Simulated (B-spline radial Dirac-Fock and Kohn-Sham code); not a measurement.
**Lr⁸⁰⁺: scattering cross sections and density moments**

System: the Lr⁸⁰⁺ ion, configuration [Ar] 3d5.

Input file task.json (cfg lists n, l and occupation; rrms is the nuclear radius in fm):

```json
{"items": [{
  "Z": 103,
  "q": 80,
  "cfg": [[1, 0, 2], [2, 0, 2], [2, 1, 6], [3, 0, 2], [3, 1, 6], [3, 2, 5]],
  "A": 266,
  "rrms": 5.9465,
  "do": ["scatter"],
  "s": [0.0, 0.05, 0.1, 0.15, 0.2, 0.25, 0.3, 0.35, 0.4, 0.45, 0.5, 0.6, 0.7, 0.8, 0.9, 1.0, 1.1, 1.2, 1.4, 1.6, 1.8, 2.0, 2.5, 3.0, 3.5, 4.0, 5.0, 6.0],
  "pz": [0, 0.1, 0.2, 0.3, 0.4, 0.5, 0.6, 0.8, 1.0, 1.2, 1.4, 1.6, 1.8, 2.0, 2.5, 3.0, 4.0, 5.0, 7.0, 10.0, 15.0, 20.0, 30.0, 40.0, 60.0, 100.0],
  "hv_scatter": [2000, 5000, 8047.8, 10000, 30000, 100000, 200000, 1000000]
}]}
```

Command: `python xray_run.py task.json out`

Model: relativistic Hartree-Fock (Dirac-Fock) wave functions, averaged over the configuration. Program: a radial atomic solver.

* Sum of ⟨r⟩: 1.926 bohr
* Sum of ⟨r²⟩: 0.2337 bohr²
* Sum of ⟨1/r⟩: 725.52 per bohr
* Langevin diamagnetic susceptibility: -0.185 × 10⁻⁶ cm³/mol
* Lamb shielding (α²/3)Σ⟨1/r⟩: 12880 ppm

Coherent scattering is the Thomson cross section weighted by f₀², without anomalous dispersion; incoherent scattering is Klein-Nishina weighted by S. The Lamb formula is the non-relativistic shielding expression. Electron correlation is left out. A dash stands where the photon energy is too low for the impulse approximation behind that column.

```tsv
hν (keV)	coherent (b)	incoherent (b)	incoherent per electron (b)
2	351.2	–	–
5	347.7	–	–
8.0478	341.1	–	–
10	335.5	–	–
30	241.3	–	–
100	64.87	5.984	0.260
200	22.93	6.818	0.296
1000	1.357	4.618	0.201
```

Incoherent scattering overtakes coherent scattering between 200 and 1000 keV.

Values without a named source are computed, but for edge energies of neutral atoms, which are taken from tables.
